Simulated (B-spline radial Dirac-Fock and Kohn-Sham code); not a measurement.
**Isotope-shift constants of the inner levels of Th⁴⁺**

System: the Th⁴⁺ ion, configuration [Xe] 4f14 5d10 6s2 6p6.

Input file task.json (cfg lists n, l and occupation; rrms is the nuclear radius in fm):

```json
{"items": [{
  "Z": 90,
  "q": 4,
  "cfg": [[1, 0, 2], [2, 0, 2], [2, 1, 6], [3, 0, 2], [3, 1, 6], [3, 2, 10], [4, 0, 2], [4, 1, 6], [4, 2, 10], [4, 3, 14], [5, 0, 2], [5, 1, 6], [5, 2, 10], [6, 0, 2], [6, 1, 6]],
  "A": 232,
  "rrms": 5.7848,
  "do": "isoshift",
  "isotopes": [[227, 227.027702546, 5.7404], [228, 228.028739741, 5.7488], [229, 229.031761357, 5.7557], [230, 230.033132267, 5.767], [232, 232.038053606, 5.7848]]
}]}
```

Run with: `python xray2_run.py task.json out`

The computed values come from a radial atomic solver: first-order field-shift and mass-shift constants from Dirac-Fock ground and hole states with a Fermi nucleus; the mass shift has no relativistic recoil terms. A binding energy shifts by δE = F·δ⟨r²⟩ + (K_N + K_S)·δ(1/M); F is taken for a change of radius at fixed skin thickness and so holds the higher radial moments.

```
     level  F (meV/fm²)
    K (1s)        -3408
   L1 (2s)       -564.2
L2 (2p1/2)       -32.33
L3 (2p3/2)        20.08
   M1 (3s)       -132.8
M2 (3p1/2)       -8.202
M3 (3p3/2)        6.151
M4 (3d3/2)        5.781
M5 (3d5/2)        5.397
```

The mass shift is not given and not included below: at this Z its relativistic corrections are large. It matters little for K lines but can be comparable with the field shift of L lines.

Field shifts alone in meV from A = 232 (mass 232.0381 u, rms radius 5.7848 fm); radii from Angeli and Marinova (2013).

```csv
A,mass (u),radius (fm),Kα1,Kα2,Kβ1,Lα1
227,227.0277,5.7404,?,?,?,?
228,228.0287,5.7488,+1423.4,+1401.6,+1417.6,-6.1
229,229.0318,5.7557,+1151.3,+1133.7,+1146.6,-4.9
230,230.0331,5.767,+704.9,+694.1,+702.0,-3.0
```

Question: What are the shifts for A = 227?

Answer: Kα1 +1754.2 meV; Kα2 +1727.4 meV; Kβ1 +1747.1 meV; Lα1 -7.5 meV.
